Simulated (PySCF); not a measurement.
Compound: C₅H₉GaO₃.
Atom-mapped SMILES: `[CH3:1][O:2][CH2:3][Ga@@H-:4]1[O:5][CH:6]=[CH:7][CH:8]=[O+:9]1` (hydrogens: H10, H11, H12 on C1; H13, H14 on C3; H15 on Ga4; H16 on C6; H17 on C7; H18 on C8)

Level: PBE0/pcSseg-1 in PySCF, non-relativistic, on one gas-phase PBE0-D3(BJ)/def2-SVP geometry that isn't relaxed in the solvent. The solvent is an IEF-PCM continuum (Bondi radii, 1.10 Å for H, scaled by 1.2). Only the electrostatic response of the medium enters. Spin–orbit coupling is left out although an atom past zinc is present.

Gas phase at PBE0/pcSseg-1: HOMO -6.96 eV, LUMO -1.88 eV, dipole 2.14 D.

Task: What does the continuum do to the energy, the frontier levels and the dipole at PBE0/pcSseg-1 in cyclohexane and acetonitrile?

Result: 
```
     solvent      ε  E(solvent) − E(gas) (kcal/mol)  polarisation term (kcal/mol)  distortion of the solute (kcal/mol)  HOMO (eV)  LUMO (eV)  dipole (D)
 cyclohexane  2.017                           -2.23                         -2.34                                 0.11      -6.95      -1.84        2.36
acetonitrile  35.69                           -5.93                         -6.81                                 0.88      -7.00      -1.85        2.65
```

Polarisation term: ½ Σ q·V over the induced surface charges. Distortion: the rise of the solute's own energy as its density leaves the gas-phase optimum. From cyclohexane to acetonitrile the lowering changes by a factor 2.67, Onsager's factor (ε − 1)/(2ε + 1) by 2.37 and ε itself by 17.7.

Task: Which radius a makes the point-dipole formula ΔE = −[(ε − 1)/(2ε + 1)]·μ²/a³ give the value in acetonitrile, with the gas-phase dipole?

Result: μ = 0.842 au and |ΔE| = 0.00946 Eh give a = 1.75 Å; the farthest nucleus lies 3.43 Å from the centroid of the nuclei, so such a sphere wouldn't even hold the nuclei. The formula assumes a rigid point dipole at the centre of a sphere.

Task: Which ESP-fitted charges (PBE0/pcSseg-1) respond most in acetonitrile (means over atoms taken as equivalent)?

Result: 
| atoms | environment | gas (e) | solvent (e) | change |
| --- | --- | --- | --- | --- |
| O2 | ether oxygen | -0.090 | -0.153 | -0.063 |
| Ga4 | gallium bonded to C, 2 O and H | +0.836 | +0.895 | +0.059 |
| O5/O9 | oxygen bonded to C and Ga | -0.474 | -0.526 | -0.052 |
| C7 | alkene CH carbon | -0.725 | -0.760 | -0.035 |
| C6/C8 | carbon bonded to C, O and H | +0.502 | +0.537 | +0.035 |
| H15 | hydrogen on gallium | -0.238 | -0.266 | -0.028 |
| H17 | vinylic hydrogen | +0.218 | +0.242 | +0.024 |
| C1 | methoxy carbon | -0.259 | -0.244 | +0.015 |

Task: How do the nuclear quadrupole coupling constants eQVzz/h respond in acetonitrile?

Result: 
| nucleus | Q (barn) | gas (MHz) | solvent (MHz) | η gas | η solvent |
| --- | --- | --- | --- | --- | --- |
| 17O at O2 | -0.0256 | -12.30 | -12.14 | 0.98 | 0.98 |
| 69Ga at Ga4 | 0.171 | -97.59 | -96.08 | 0.69 | 0.69 |
| 17O at O5 | -0.0256 | 7.47 | 7.31 | 0.81 | 0.85 |
| 17O at O9 | -0.0256 | 7.48 | 7.32 | 0.81 | 0.85 |

Conformer computed: `[CH3:1][O:2][CH2:3][Ga@@H-:4]1[O:5][CH:6]=[CH:7][CH:8]=[O+:9]1`: C1–O2–C3–Ga4 179°, O2–C3–Ga4–O5 48°.

Timing: 3 timed runs behind this (PBE0/pcSseg-1 NMR shielding; inputs of 18 atoms) needed 2 to 2.3 min of wall time each, on one thread of Intel Xeon at 2.5 GHz. The hosts were shared, so the times are rough.
